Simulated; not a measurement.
Computed with an electronic-structure code on PBE0-D4/def2-TZVP structures; ΔE is electronic, products minus reactants. CCSD(T)/CBS is the MP2 limit (def2-TZVPP, def2-QZVPP) plus CCSD(T) − MP2 in def2-TZVPP, frozen cores. Functionals use def2-TZVPP. Elements past krypton have def2 core potentials. For Sn outer-core shells are correlated without core-valence functions, which leaves a few kJ/mol of doubt a bond. One conformer a species, not always the lowest.

Consider the redistribution: `[CH3][Sn][OH]` + `CCC[BH][AlH2]` → `C[CH2][Sn][CH3]` + `OC[BH][AlH2]`.

`[CH3][Sn][OH]`:

Z-matrix (Å, degrees):
```
C
Sn 1 2.195
H 1 1.092 2 112.6
H 1 1.095 2 109.6 3 120.9
H 1 1.095 2 109.6 3 -121.0
O 2 1.985 1 94.9 3 179.7
H 6 0.961 2 114.5 1 -0.0
```

`CCC[BH][AlH2]`:

Z-matrix (Å, degrees):
```
C
C 1 1.519
H 1 1.094 2 110.9
H 1 1.096 2 111.4 3 -119.0
H 1 1.092 2 111.9 3 120.5
C 2 1.524 1 112.2 3 61.0
H 2 1.098 1 109.6 3 -177.5
H 2 1.095 1 109.2 3 -62.0
B 6 1.557 2 118.8 1 68.8
H 6 1.108 2 110.3 1 -175.5
H 6 1.099 2 111.0 1 -62.0
Al 9 2.130 6 125.5 2 12.7
H 9 1.206 6 115.4 2 -170.8
H 12 1.597 9 122.1 6 83.1
H 12 1.597 9 121.3 6 -98.2
```

`C[CH2][Sn][CH3]`:

Z-matrix (Å, degrees):
```
C
C 1 1.520
H 1 1.093 2 111.8
H 1 1.096 2 112.1 3 120.4
H 1 1.094 2 111.7 3 -119.7
Sn 2 2.204 1 118.8 3 57.9
H 2 1.095 1 111.3 3 -177.3
H 2 1.101 1 110.5 3 -61.3
C 6 2.189 2 95.9 1 -22.0
H 9 1.095 6 110.1 2 59.2
H 9 1.090 6 112.0 2 -179.3
H 9 1.095 6 109.6 2 -58.3
```

`OC[BH][AlH2]`:

Cartesian coordinates in Å:
```
O 2.225 -0.549 0.476
C 1.005 0.164 0.416
B -0.136 -0.578 -0.329
Al -2.102 0.180 -0.612
H 2.871 -0.020 0.951
H 0.632 0.418 1.426
H 1.132 1.147 -0.078
H 0.125 -1.664 -0.777
H -3.267 -0.128 0.432
H -2.485 1.031 -1.905
```

```csv
level,ΔE (eV)
PBE-D4,1.65
ωB97X-V,1.68
```

(1) What does CCSD(T)/CBS give? (An estimate is asked.)

Largest T1 diagnostic among the species: 0.016.

Results:

(1) The calculation gave: +1.69 eV. The listed levels differ from it by -0.04, -0.01 eV.

At CCSD(T), def2-SVP lies −0.08 eV from the extrapolated value and def2-TZVPP −0.06 eV. From r2SCAN to r2SCAN0 (25 % exact exchange), in def2-TZVPP and without D4, ΔE moves by −0.04 eV. Leaving LDA and LC-ωPBE aside and taking each functional with its dispersion term where it has one, the values, not all of them listed here, spread over 0.17 eV, from HSE06-D4 to B97M-V.

CCSD(T)/CBS has its own doubt, a few kJ/mol and more with outer-core shells, so smaller differences from it don't rank the levels.

Wall-clock times of runs on species here (7 to 15 atoms): LC-wPBE/def2-TZVPP single point (4 runs), 2.1 to 3.3 s each on 2 to 4 threads; PBE0-D4/def2-TZVPP single point (4 runs), 2 to 3.6 s each on 2 to 4 threads; B97M-V/def2-TZVPP single point (4 runs), 6 to 12 s each on 2 to 4 threads; CCSD(T)/def2-QZVPP single point, 9 s on one NVIDIA H100 GPU, with 2 threads; PBE0-D4/def2-TZVP relaxation (4 runs), 37 s to 1.7 min each on 2 to 4 threads; PBE0-D4/def2-TZVP vibrational analysis (4 runs), 72 s to 3.1 min each on 2 to 4 threads. They ran on AMD EPYC 7R13 or Arm Neoverse V2 (where recorded). Some hosts and some GPUs were shared, so the times are rough. The program was a development build.
